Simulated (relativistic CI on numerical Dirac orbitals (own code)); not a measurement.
## Radial parameters of Db⁶⁵⁺

Method of calculation: Dirac-Coulomb-Breit CI, separate exchange-only KLI orbitals for each configuration, a model potential for QED, unscaled Slater integrals (own radial code, finite nucleus).

Slater integrals F^k, G^k are unscaled and averaged over j, outside the closed core [Ar] 3d10; ζ comes from projecting the Hamiltonian with its Breit term on Σ l·s of the shell.

- 4s2 4p6 4d4: F^2(4d,4d) = 387830, F^4(4d,4d) = 264210, ζ(4d) = 370260 cm⁻¹; <r>(4d) = 0.2555, <r^2>(4d) = 0.07489 (bohr units).
- 4s2 4p6 4d3 4f: F^2(4d,4d) = 387650, F^4(4d,4d) = 264090, ζ(4d) = 369940, F^2(4d,4f) = 393240, F^4(4d,4f) = 254190, G^1(4d,4f) = 372470, G^3(4d,4f) = 265750, G^5(4d,4f) = 198030, ζ(4f) = 82158 cm⁻¹; <r>(4d) = 0.2557, <r^2>(4d) = 0.07498, <r>(4f) = 0.233, <r^2>(4f) = 0.06114 (bohr units).
- 4s2 4p5 4d5: ζ(4p) = 3.314e+06, F^2(4d,4d) = 387790, F^4(4d,4d) = 264180, F^2(4p,4d) = 386750, G^1(4p,4d) = 472760, G^3(4p,4d) = 303220, ζ(4d) = 369540 cm⁻¹; <r>(4p) = 0.254, <r^2>(4p) = 0.07361, <r>(4d) = 0.2556, <r^2>(4d) = 0.0749 (bohr units).

(1) Give the Racah parameters of the d shell in 4s2 4p6 4d4.

Averages of the first 10 configurations, taken without configuration mixing, which lowers the lowest level and can move excited configurations by several eV; other configurations of the list can lie among them:

```
    Configuration  Parity  States  Average energy above the lowest level (eV)
      4s2 4p6 4d4    even     210                                       280.1
   4s2 4p6 4d3 4f     odd    1680                                       685.2
      4s2 4p5 4d5     odd    1512                                       854.4
       4s 4p6 4d5    even     504                                      1481.3
    4s 4p6 4d4 4f     odd    5880                                      1882.7
4s2 4p6 4d2 4f 5s     odd    1260                                      1937.3
   4s2 4p6 4d3 5s    even     240                                      1533.3
   4s2 4p6 4d3 5p     odd     720                                      1812.7
   4s2 4p6 4d3 5d    even    1200                                      2079.2
4s2 4p6 4d2 5s 5p     odd     540                                      3074.4
```

## Answers

(1) B = F²/49 − 5F⁴/441 = 4919 cm⁻¹ and C = 35F⁴/441 = 20969 cm⁻¹.

Time and hardware: the calculation behind this needed 3 s of wall time on one thread of Arm Neoverse N1. The host was shared with other jobs.
